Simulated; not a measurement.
**Molecular dynamics of F$_{3}$H$_{5}$OSi$_{2}$**

input.yaml

```yaml
crystal:
  periodic: [false, false, false]
  atoms:
    - { symbol: Si, position_ang: [-0.179416, 0.129687, -0.072772] }
    - { symbol: H, position_ang: [-0.179188, 0.695787, 1.511862] }
    - { symbol: F, position_ang: [1.155309, -0.722409, 0.233875] }
    - { symbol: F, position_ang: [0.009283, 1.637265, -0.612627] }
    - { symbol: F, position_ang: [-0.601674, -0.586597, -1.484701] }
    - { symbol: O, position_ang: [-1.745626, -0.347226, 0.6556] }
    - { symbol: Si, position_ang: [-3.143647, -1.202949, 0.103906] }
    - { symbol: H, position_ang: [-2.728929, -2.574573, -0.270406] }
    - { symbol: H, position_ang: [-4.064219, -1.212094, 1.267589] }
    - { symbol: H, position_ang: [-3.719787, -0.460201, -1.04053] }
    - { symbol: H, position_ang: [-1.194806, 0.210511, 1.495503] }
basis:
  gaussian: { orbitals: def2-SVP }
hamiltonian:
  xc: b3lyp
  dispersion: d4
md:
  timestep: 0.5
  n_steps: 200
  ensemble: nve
  temperature: 300.0
  initial_velocities: maxwell_boltzmann
  seed: 10920
```

Run as:

```bash
$ dft run input.yaml --threads 4 --pin off --max-ram 5120MiB --backend cpu --events-out ev --progress --plain --runs-dir out
```

It starts at the highest image of a converged band. Of that band: Neighbouring images differ by up to 1.8 eV, so the band resolves the path poorly. A vibrational analysis at the climbing image gives one clearly imaginary mode, 1332i cm⁻¹: a first-order saddle point.

Output, in part (step lines, the closing report, with atoms numbered from 0):

```
md step     0: t =     0.00 fs  T =   300.0 K  F+E_penalty+E_count = -26027.14685351 eV  E_kin = 0.349002 eV  conserved = -26026.79785152 eV  (25 SCF iters)
[... lines left out ...]
Total energy: -26027.91025756 eV, -956.5080596140 hartree
Atom 0 at     0.390449     0.336808    -0.175178 Å, force    -0.652670    -1.060927     0.432633 eV/Å
Atom 1 at    -0.018352     0.581347     1.178854 Å, force    -0.129439    -0.185024     0.667150 eV/Å
Atom 2 at     1.891745    -0.201156    -0.291875 Å, force    -0.000482    -0.955419    -0.004569 eV/Å
Atom 3 at     0.585299     1.739321    -0.845373 Å, force    -0.497657     1.472317    -1.170080 eV/Å
Atom 4 at    -0.756660    -0.608456    -0.867038 Å, force     1.531444     0.766210     0.108005 eV/Å
Atom 5 at    -2.839032    -1.053927     1.325078 Å, force     0.041664     0.086209     0.028350 eV/Å
Atom 6 at    -3.752696    -1.351617    -0.042209 Å, force    -0.694235     0.319177    -0.043223 eV/Å
Atom 7 at    -4.211589    -2.776874    -0.060425 Å, force    -0.068547     0.061507     0.002335 eV/Å
Atom 8 at    -4.967624    -0.421686    -0.192007 Å, force     0.432681    -0.463135     0.249433 eV/Å
Atom 9 at    -2.864707    -1.064150    -1.155130 Å, force     0.066969    -0.039566    -0.478521 eV/Å
Atom 10 at    -3.193836    -1.406951     2.145457 Å, force    -0.029729    -0.001350     0.208486 eV/Å
Dipole moment:    -0.261900    -0.179470     0.373316 e Å
```

The steps, from the saved trajectory:

| time (fs) | T (K) | potential energy less start (eV) | conserved less start (meV/atom) |
| --- | --- | --- | --- |
| 0 | 300 | 0.000 | 0.00 |
| 3 | 247 | 0.062 | 0.04 |
| 6 | 232 | 0.079 | 0.04 |
| 9 | 273 | 0.032 | 0.04 |
| 12 | 369 | -0.080 | 0.03 |
| 15 | 492 | -0.224 | 0.00 |
| 18 | 519 | -0.255 | 0.02 |
| 21 | 525 | -0.261 | 0.00 |
| 24 | 526 | -0.263 | 0.05 |
| 27 | 633 | -0.387 | 0.02 |
| 30 | 727 | -0.497 | -0.02 |
| 33 | 721 | -0.489 | 0.02 |
| 36 | 700 | -0.465 | 0.02 |
| 39 | 678 | -0.440 | 0.03 |
| 42 | 737 | -0.509 | 0.01 |
| 45 | 780 | -0.558 | 0.02 |
| 48 | 802 | -0.584 | 0.00 |
| 51 | 782 | -0.561 | 0.01 |
| 54 | 739 | -0.510 | 0.05 |
| 57 | 812 | -0.595 | 0.01 |
| 60 | 900 | -0.697 | 0.01 |
| 63 | 967 | -0.776 | 0.02 |
| 66 | 1010 | -0.826 | 0.01 |
| 69 | 1016 | -0.833 | 0.01 |
| 72 | 1017 | -0.834 | 0.02 |
| 75 | 1023 | -0.840 | 0.03 |
| 78 | 1052 | -0.875 | 0.01 |
| 81 | 1089 | -0.918 | 0.01 |
| 84 | 1121 | -0.955 | 0.01 |
| 87 | 1070 | -0.895 | 0.02 |
| 90 | 1017 | -0.834 | 0.00 |
| 93 | 936 | -0.739 | 0.05 |
| 96 | 935 | -0.738 | 0.02 |
| 99 | 961 | -0.769 | -0.01 |

All steps were run. The conserved energy stayed within 0.054 meV per atom of its start (net change 0.0027 meV per atom), so the integration is sound. The kinetic energy rose, since the run started high on the potential surface and went downhill. It ends in pieces (F3HSi + H4OSi), so much of that is their flight and rotation, not heat. A run of 0.1 ps of so small a system gives no equilibrium averages. The orbitals stay closed-shell, which can raise the energy where a bond breaks towards radicals; this wasn't checked here.

Between its relaxed ends the band would form Si1–O6, H2–H11 and break Si1–H2, O6–H11. These pairs go: Si1–O6 1.79 → 3.82 Å, H2–H11 1.13 → 3.87 Å, Si1–H2 1.68 → 1.44 Å, O6–H11 1.15 → 0.96 Å. In the last frame they stand as before the step (other bonds may differ from the relaxed reactants and products). It ends as F3HSi + H4OSi. Pairs count as bonded within 1.25 times the sum of covalent radii (0.12 Å more for H–H).

Last frame:

```xyz
11
Properties=species:S:1:pos:R:3
Si 0.390 0.337 -0.175
H -0.018 0.581 1.179
F 1.892 -0.201 -0.292
F 0.585 1.739 -0.845
F -0.757 -0.609 -0.867
O -2.839 -1.054 1.325
Si -3.753 -1.352 -0.042
H -4.212 -2.777 -0.060
H -4.968 -0.422 -0.192
H -2.865 -1.064 -1.155
H -3.194 -1.407 2.146
```

Time of the run: 5.4 min on 4 threads of Arm Neoverse V1 (shared host), peak memory 0.28 GiB.
